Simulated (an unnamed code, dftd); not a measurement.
System: C$_{3}$H$_{7}$N, charge 0, singlet. C3H7N (SMILES C1(CC1)N).
B3LYP-D3(BJ)/def2-TZVP minimum from the unnamed code:
```xyz
11

C     -0.8497    -0.8470     0.0764
C     -1.0015     0.6153    -0.2526
C      0.2265     0.1266     0.4582
N      1.4480     0.0820    -0.3035
H     -0.6250    -1.5170    -0.7419
H     -1.4652    -1.2665     0.8604
H     -1.7210     1.1983     0.3059
H     -0.8762     0.9048    -1.2868
H      0.2917     0.3716     1.5171
H      1.9213     0.9779    -0.2898
H      2.0862    -0.6120     0.0679
```

Property: enthalpy of formation at 298 K (by atomisation, with harmonic B3LYP-D3(BJ) thermal terms and the atoms' measured values of the G2/97 table; no spin-orbit terms), in kcal/mol. Radicals and triplets start from unrestricted determinants; spin-orbit coupling is neglected. Cores are frozen in correlated methods. Rows without X2C or -DK are non-relativistic. CBS(X,Y): correlation extrapolated as X^-3, Hartree-Fock from the larger set. A bracket is a step between two methods taken in the basis named. The functionals are non-relativistic, so their misses hold any scalar relativity. Double hybrids freeze cores in their MP2 part. '+ core + X2C': CCSD(T) terms for core correlation (cc-pwCVTZ) and scalar relativity (cc-pVTZ-DK). For partners of very few electrons the exact lower level stands in for a higher one.

Measured: 18.4 kcal/mol, 77.0 kJ/mol (CRC Handbook, as tabulated in the package chemicals); atomic spin-orbit terms, which the calculations lack, would raise the computed values.

```json
[
 {"level": "HF/cc-pVTZ", "program": "unnamed code", "enthalpy of formation at 298 K (kcal/mol)": "302.8", "error against that value": "284.4"},
 {"level": "PBE-D4/def2-TZVPD", "program": "unnamed code + dftd4", "enthalpy of formation at 298 K (kcal/mol)": "-7.7", "error against that value": "-26.1"},
 {"level": "CAM-B3LYP-D3(BJ)/def2-TZVPD", "program": "unnamed code + dftd3", "enthalpy of formation at 298 K (kcal/mol)": "13.0", "error against that value": "-5.4"},
 {"level": "B2PLYP-D3(BJ)/def2-TZVPD", "program": "unnamed code + dftd3", "enthalpy of formation at 298 K (kcal/mol)": "28.3", "error against that value": "9.9"},
 {"level": "MP2/CBS(cc-pVTZ,cc-pVQZ)", "program": "unnamed code", "enthalpy of formation at 298 K (kcal/mol)": "6.6", "error against that value": "-11.8"},
 {"level": "CCSD/cc-pVTZ", "program": "unnamed code", "enthalpy of formation at 298 K (kcal/mol)": "60.6", "error against that value": "42.2"},
 {"level": "CCSD/cc-pVQZ", "program": "unnamed code", "enthalpy of formation at 298 K (kcal/mol)": "46.2", "error against that value": "27.8"},
 {"level": "CCSDT(Q)/cc-pVDZ", "program": "unnamed code", "enthalpy of formation at 298 K (kcal/mol)": "99.6", "error against that value": "81.2"},
 {"level": "CCSD(T)/CBS(cc-pVTZ,cc-pVQZ) + [CCSDT(Q) - CCSD(T)]/cc-pVDZ + core + X2C", "program": "unnamed code", "enthalpy of formation at 298 K (kcal/mol)": "17.1", "error against that value": "-1.3"}
]
```
